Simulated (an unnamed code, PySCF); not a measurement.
Molecule: KCl, net charge 0, singlet state. 
Coordinates optimised at B3LYP-D3(BJ)/def2-TZVP (unnamed code):
SMILES: [Cl-].[K+]
```xyz
2

K      0.0000     0.0000    -1.2757
Cl     0.0000     0.0000     1.4258
```

Total electronic energies in hartree. Valence correlation only, unless marked. No spin-orbit coupling. Frozen are the shells of the preceding noble gas and the d and f shells that filled before the atom's block. The outer core of K, Ca and their heavier congeners is not correlated, a term that matters for these elements. Non-relativistic. CBS(X,Y): correlation extrapolated as X^-3; Hartree-Fock from the larger set. [CCSD(T)-MP2]/basis is that difference in the basis named.

| level | program | energy (Eh) |
|---|---|---|
| HF/def2-QZVPP | unnamed code | -1058.77303 |
| RI-HF/def2-TZVPP | unnamed code | -1058.74706 |
| PBE-D4/def2-TZVPD | unnamed code + dftd4 | -1059.80779 |
| revPBE-D3(BJ)/def2-TZVPD | unnamed code + dftd3 | -1060.02972 |
| TPSS/def2-TZVPD | PySCF | -1060.25390 |
| TPSS-D3(BJ)/def2-TZVPD | PySCF + dftd3 | -1060.25506 |
| M06-L/def2-TZVPD | PySCF | -1060.20440 |
| r2SCAN/def2-TZVPD | PySCF | -1060.14969 |
| PBE0-D4/def2-TZVPD | unnamed code + dftd4 | -1059.89359 |
| TPSSh-D3(BJ)/def2-TZVPD | PySCF + dftd3 | -1060.24572 |
| r2SCAN0-D4/def2-TZVPD | unnamed code + dftd4 | -1060.14834 |
| HSE06/def2-TZVPD | unnamed code | -1059.87683 |
| CAM-B3LYP-D3(BJ)/def2-TZVPD | unnamed code + dftd3 | -1060.25534 |
| CAM-B3LYP-D4/def2-TZVPD | unnamed code + dftd4 | -1060.25505 |
| wB97M-V/def2-TZVPD | unnamed code | -1060.16868 |
| RPA@PBE/def2-TZVPP | unnamed code | -1059.05807 |
| CCSD/def2-SVP | unnamed code | -1058.65764 |
| CCSD/def2-SVPD | unnamed code | -1058.69409 |
| CCSD/def2-TZVPPD | unnamed code | -1058.96737 |
| CCSD/def2-QZVPPD | unnamed code | -1059.01170 |
| RI-MP2/CBS(def2-TZVPP,def2-QZVPP)+[CCSD(T)-MP2]/def2-TZVPP | unnamed code | -1059.0371 |
| RI-MP2/CBS(def2-TZVPPD,def2-QZVPPD)+[CCSD(T)-MP2]/def2-TZVPPD | unnamed code | -1059.0363 |
| CCSD(T)/CBS(def2-TZVPPD,def2-QZVPPD) | unnamed code | -1059.0379 |

Totals of different functionals don't rank their quality; only differences between species are comparable.
